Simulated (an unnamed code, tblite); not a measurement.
Two members of one family (Series Rh(CO)4X), computed with the unnamed code in the gas phase; def2 core potentials for Rh, no spin–orbit coupling. Binding counts from free atoms in the multiplicity of their measured ground term, without zero-point energy. Singlets are spin-restricted. Names give formal oxidation states. A dash marks a value that wasn't run or was left out as unsound. The structures are stationary points that may keep the symmetry of their start. Remarks come from the PBE and PBE0 runs and from stability tests at other levels; not every state was tested. HOMO above LUMO (over both spins in singlets and doublets, within one spin in higher multiplets; at PBE or PBE0), or a gap under 0.15 eV within one spin, warns that the state may not be the lowest or that an electron is smeared out.

First: Rh(CCH)(CO)4 (singlet, charge 0, r2SCAN-D4/def2-SVP geometry).

Cartesian coordinates in Å:
```
Rh -0.338 -0.411 -0.080
C 0.931 1.127 0.220
C 1.699 2.059 0.402
H 2.375 2.879 0.562
C -1.552 -1.881 -0.368
O -2.271 -2.753 -0.538
C -1.578 0.678 0.968
O -2.231 1.383 1.587
C 1.027 -1.451 0.854
O 1.878 -1.974 1.410
C -0.077 0.012 -1.971
O 0.137 0.333 -3.046
```

```json
{"level": "PBE-D4/def2-SVP", "HOMO (eV)": "-5.93", "LUMO (eV)": "-2.38", "gap (eV)": "3.55", "vertical IE (eV)": "–", "binding per atom (eV)": "5.97"}
{"level": "PBE-D4/def2-TZVP", "HOMO (eV)": "-6.10", "LUMO (eV)": "-2.54", "gap (eV)": "3.56", "vertical IE (eV)": "8.76", "binding per atom (eV)": "5.89"}
{"level": "r2SCAN-D4/def2-TZVP", "HOMO (eV)": "-6.32", "LUMO (eV)": "-2.40", "gap (eV)": "3.92", "vertical IE (eV)": "8.83", "binding per atom (eV)": "5.59"}
{"level": "PBE0-D4/def2-SVP", "HOMO (eV)": "-7.12", "LUMO (eV)": "-1.32", "gap (eV)": "5.80", "vertical IE (eV)": "–", "binding per atom (eV)": "5.60"}
{"level": "PBE0-D4/def2-TZVP", "HOMO (eV)": "-7.22", "LUMO (eV)": "-1.43", "gap (eV)": "5.79", "vertical IE (eV)": "8.93", "binding per atom (eV)": "5.53"}
```

Metal–donor distances: 5 × C 1.93 to 2.02 Å. The relaxed triplet lies at 1.92 eV (r2SCAN-D4/def2-TZVP) to 2.37 eV (LDA (SPW92)/def2-TZVP) from the singlet. Remarks: gap within one spin near zero at PBE or PBE0 (+1 doublet).

Second: RhPh(CO)4 (singlet, charge 0, r2SCAN-D4/def2-SVP geometry).

```xyz
20

Rh    1.1232   -1.0729    1.0919
C    -0.1282    0.1219   -0.1472
C    -1.5247   -0.0271   -0.0973
C    -2.3601    0.7729   -0.8865
C    -1.8189    1.7453   -1.7302
C    -0.4342    1.9176   -1.7682
C     0.4038    1.1188   -0.9804
H    -1.9837   -0.7633    0.5686
H    -3.4446    0.6309   -0.8316
H    -2.4725    2.3701   -2.3453
H     0.0087    2.6845   -2.4118
H     1.4817    1.2978   -1.0209
C     2.2101   -2.0609    2.3678
O     2.8367   -2.6206    3.1442
C     2.5347   -0.9031   -0.2399
O     3.3394   -0.8260   -1.0518
C    -0.0588   -2.5631    0.6742
O    -0.7502   -3.4262    0.3719
C     0.6681    0.3619    2.3099
O     0.3696    1.2416    2.9826
```

Task: Estimate how these quantities change from the first to the second (second minus first).

Result: 
| level | Δ HOMO (eV) | Δ LUMO (eV) | Δ gap (eV) | Δ vertical IE (eV) | Δ binding per atom (eV) |
| --- | --- | --- | --- | --- | --- |
| PBE-D4/def2-SVP | -0.01 | 0.28 | 0.29 | – | -0.20 |
| PBE-D4/def2-TZVP | 0.06 | 0.29 | 0.23 | -0.43 | -0.20 |
| r2SCAN-D4/def2-TZVP | 0.09 | 0.33 | 0.24 | -0.44 | -0.14 |
| PBE0-D4/def2-SVP | 0.18 | 0.26 | 0.08 | – | -0.09 |
| PBE0-D4/def2-TZVP | 0.23 | 0.26 | 0.03 | -0.43 | -0.10 |

Metal–donor distances: 5 × C 1.94 to 2.13 Å. The relaxed triplet lies at 2.00 eV (r2SCAN0-D4/def2-TZVP) to 2.12 eV (PBE-D4/def2-TZVP) from the singlet. Remarks: restricted SCF unstable in HF, gap within one spin near zero at PBE or PBE0 (+1 doublet).

Run times: 49 timed runs behind this (inputs of 12 to 20 atoms), on 1 to 4 threads of Arm Neoverse N1 or Intel Xeon 6975P-C. For example: PBE-D4/def2-SVP single point in the unnamed code (2 runs, 12 to 20 atoms), 3.8 to 4.2 s each on 4 threads; PBE0-D4/def2-SVP single point in the unnamed code (2 runs, 12 to 20 atoms), 6.5 to 8.5 s each on 4 threads; PBE-D4/def2-TZVP single point in the unnamed code (7 runs, 12 to 20 atoms), 9.5 to 68 s each on 4 threads; r2SCAN0-D4/def2-TZVP single point in the unnamed code (2 runs, 20 atoms), 36 to 56 s each on 4 threads; r2SCAN-D4/def2-SVP relaxation in the unnamed code (2 runs, 12 to 20 atoms), 39 to 53 s each on 4 threads; PBE0-D4/def2-TZVP single point in the unnamed code (7 runs, 12 to 20 atoms), 19 s to 4.8 min each on 4 threads. This isn't a like-for-like benchmark. The hosts were shared, so the times are rough. The unnamed code was a development build.
